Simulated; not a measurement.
Values are calculated unless marked as measured or tabulated.
The chromium ion Cr4+, 20 electrons, occupied as [Ne] 3s1 3p6 3d2 4p1 (not the ground configuration). Code: a radial shooting solver on a logarithmic mesh with Libxc functionals. Model: scalar-relativistic Kohn-Sham, B86b exchange with PBE correlation, spin-polarised, spherical densities, point nucleus; open shells are filled with parallel spins first.

Unscreened Slater integrals over Kohn-Sham orbitals (hartree). They are taken over the spin-up orbitals.

integral      value
F0(4p,4p)   0.38356
F2(4p,4p)   0.20497
F0(4p,3d)   0.48439
F2(4p,3d)   0.13152
G1(4p,3d)  0.047203
G3(4p,3d)  0.044867
F0(4p,3p)   0.48888
F2(4p,3p)   0.12421
G0(4p,3p)  0.032950
G2(4p,3p)  0.039630
F0(4p,3s)   0.49100
G1(4p,3s)  0.038493
F0(3d,3d)   0.95177
F2(3d,3d)   0.46278
F4(3d,3d)   0.29276
F0(3d,3p)   0.97558
F2(3d,3p)   0.47696
G1(3d,3p)   0.58360
G3(3d,3p)   0.36196
F0(3d,3s)   0.99324
G2(3d,3s)   0.45132
F0(3p,3p)    1.0085
F2(3p,3p)   0.51019
F0(3p,3s)    1.0262
G1(3p,3s)   0.68384
F0(3s,3s)    1.0457

Derived for the open shells (J is the average intra-shell exchange parameter used in DFT+U). 3d: Racah B = F2/49 - 5 F4/441 = 0.006125 hartree, C = 35 F4/441 = 0.02323 hartree, C/B = 3.79, F4/F2 = 0.633, J = (F2 + F4)/14 = 0.05397 hartree. 4p: J = F2/5 = 0.04099 hartree.

Run time: the calculation behind this needed 0.19 s (wall time) on one thread (processor not recorded).
